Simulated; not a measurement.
Nudged elastic band run: Si₁₆B

Input:

```yaml
crystal:
  lattice:
    - [0.0, 5.43, 5.43]
    - [5.43, 0.0, 5.43]
    - [5.43, 5.43, 0.0]
  atoms:
    - { symbol: Si, position: [-0.00159526, -0.00130499, -0.00092449] }
    - { symbol: Si, position: [0.11762488, 0.12461278, 0.12475551] }
    - { symbol: Si, position: [0.00047583, 0.00752821, 0.50033774] }
    - { symbol: Si, position: [0.12649657, 0.12676526, 0.62593992] }
    - { symbol: Si, position: [0.00044565, 0.50015903, 0.00764556] }
    - { symbol: Si, position: [0.1264633, 0.62556355, 0.12709567] }
    - { symbol: Si, position: [-0.00036434, 0.49896577, 0.49924858] }
    - { symbol: Si, position: [0.12407208, 0.62370892, 0.62383998] }
    - { symbol: Si, position: [0.50143357, 0.00110906, 0.00130957] }
    - { symbol: Si, position: [0.62616947, 0.12556363, 0.12582808] }
    - { symbol: Si, position: [0.49963974, -0.00127395, 0.49800403] }
    - { symbol: Si, position: [0.62500549, 0.12472536, 0.61750725] }
    - { symbol: Si, position: [0.49959545, 0.49770128, -0.00093776] }
    - { symbol: Si, position: [0.62502108, 0.61733338, 0.12489092] }
    - { symbol: Si, position: [0.5078111, 0.50010207, 0.50024141] }
    - { symbol: Si, position: [0.62753702, 0.62559259, 0.62593476] }
    - { symbol: B, position: [0.81327196, 0.31204446, 0.31237988], spin: 0.09 }
magnetization:
  spin_polarized: true
basis:
  ecutwfc: 420.0
kpoints:
  mp_grid: { grid: [2, 2, 2] }
hamiltonian:
  xc: lda
  pseudopotentials: { kind: paw, paw: { folder: soft_1 } }
scf:
  occupations: { method: gaussian, width: 0.02 }
  lower_state_search: "off"
neb:
  images: 7
  f_tol: 0.03
  initial_path: linear
  max_iterations: 36
  final_atoms:
    - { symbol: Si, position: [0.00410859, -0.00168279, 0.00043104] }
    - { symbol: Si, position: [0.12350416, 0.12496744, 0.126523] }
    - { symbol: Si, position: [0.00486921, -0.00182169, 0.49869331] }
    - { symbol: Si, position: [0.12092218, 0.126576, 0.62731455] }
    - { symbol: Si, position: [0.00408275, 0.49710543, 0.00042183] }
    - { symbol: Si, position: [0.12142183, 0.62514304, 0.12822277] }
    - { symbol: Si, position: [0.00204779, 0.49875473, 0.50038815] }
    - { symbol: Si, position: [0.12096516, 0.62510265, 0.62729976] }
    - { symbol: Si, position: [0.49723238, 0.00067467, 0.00142491] }
    - { symbol: Si, position: [0.63329226, 0.1244235, 0.12535273] }
    - { symbol: Si, position: [0.49163626, 0.00726961, 0.50099517] }
    - { symbol: Si, position: [0.63417252, 0.12407393, 0.61765565] }
    - { symbol: Si, position: [0.49228841, 0.49972228, 0.00826886] }
    - { symbol: Si, position: [0.63326012, 0.61695825, 0.12533584] }
    - { symbol: Si, position: [0.49169049, 0.50003962, 0.50094883] }
    - { symbol: Si, position: [0.62835586, 0.6235022, 0.62460016] }
    - { symbol: B, position: [0.56261805, 0.31105828, 0.31507294] }
  order_check: true
```

Run as:

```bash
$ dft run input.yaml --threads 2 --pin off --max-ram 5120MiB --backend cpu --events-out ev --progress --plain --runs-dir out
```

Output, in part (warnings, iteration lines):

```
NEB end point (image 0): max|allowed force component| = 1.010e-2 eV/Å (the criterion of neb.relax_end_points is 1.000e-2)
NEB end point (image 8): max|allowed force component| = 2.281e-2 eV/Å (the criterion of neb.relax_end_points is 1.000e-2)
WARN: the starting moments were not kept: the SCF closed with an absolute magnetisation of 4.5e-5 μB, where they sum to 0.09 μB in size (1 site). That is at most 0.1 of that sum. Measured as dr2_m measures the in/out step, that magnetisation stands 1.1e-10 eV from none, at or under the …
NEB iter   1: max|band force component| = 1.604e0 eV/Å  barrier→ = 0.2015 eV  barrier← = 0.2015 eV  Δτ_max = 0.0442 Å  (114 SCF iters)
NEB iter   2: max|band force component| = 7.753e-1 eV/Å  barrier→ = 0.0890 eV  barrier← = 0.0890 eV  Δτ_max = 0.0381 Å  (52 SCF iters)
NEB iter   3: max|band force component| = 1.243e-1 eV/Å  barrier→ = 0.0735 eV  barrier← = 0.0735 eV  CI = image 2  Δτ_max = 0.0167 Å  (51 SCF iters)
NEB iter   4: max|band force component| = 1.302e-1 eV/Å  barrier→ = 0.0713 eV  barrier← = 0.0712 eV  CI = image 2  Δτ_max = 0.0083 Å  (46 SCF iters)
NEB iter   5: max|band force component| = 1.224e-1 eV/Å  barrier→ = 0.0703 eV  barrier← = 0.0702 eV  CI = image 2  Δτ_max = 0.0167 Å  (50 SCF iters)
NEB iter   6: max|band force component| = 1.168e-1 eV/Å  barrier→ = 0.0688 eV  barrier← = 0.0687 eV  CI = image 2  Δτ_max = 0.0334 Å  (50 SCF iters)
NEB iter   7: max|band force component| = 8.847e-2 eV/Å  barrier→ = 0.0651 eV  barrier← = 0.0651 eV  CI = image 2  Δτ_max = 0.0670 Å  (53 SCF iters)
NEB iter   8: max|band force component| = 1.334e-1 eV/Å  barrier→ = 0.0695 eV  barrier← = 0.0695 eV  CI = image 5  Δτ_max = 0.0335 Å  (60 SCF iters)
[... lines left out ...]
NEB iter  36: max|band force component| = 6.590e-1 eV/Å  barrier→ = 0.1759 eV  barrier← = 0.1759 eV  CI = image 4  Δτ_max = 0.1963 Å  (61 SCF iters)
Error: NEB band did not converge after 36 iterations: max|band force component| = 6.59e-1 eV/Å (threshold 3.0e-2); raise `neb.max_iterations` in a new run, which can start from the last band evaluated (`neb.initial_path`, with `crystal.atoms` and `neb.final_atoms` set to its first and last images), …
```

It did not converge within its limit. The band didn't meet its force threshold, so its energies are provisional: the largest band force was still 0.66 eV/Å, and over the last iterations the top moved between 0.10 and 0.18 eV. Inner images lie below an end point, which means an intermediate or an end that isn't the lowest structure nearby. Limits of this set-up: coarse k mesh, PAW files made for another functional, a small cell, in which the defect meets its images.

Final band (atoms are numbered from 1 in the order of the input):

```tsv
image	path coordinate (Å)	energy (eV)	Si2–B17 (Å)	Si3–B17 (Å)	Si5–B17 (Å)
0	0.00	0.000	2.23	2.23	2.23
1	0.65	0.007	2.69	2.05	2.65
2	1.23	0.030	2.68	2.39	2.59
3	1.79	0.074	2.63	2.84	2.35
4	2.53	0.176	2.21	2.52	2.52
5	3.30	-0.007	2.93	2.86	2.76
6	4.07	0.007	3.24	2.99	3.24
7	4.84	-0.049	3.62	3.47	3.59
8	5.61	0.000	3.52	3.54	3.55
```

Time of the run: 34 min on 2 threads of Arm Neoverse V2, on a shared host, peak memory 1.6 GiB.
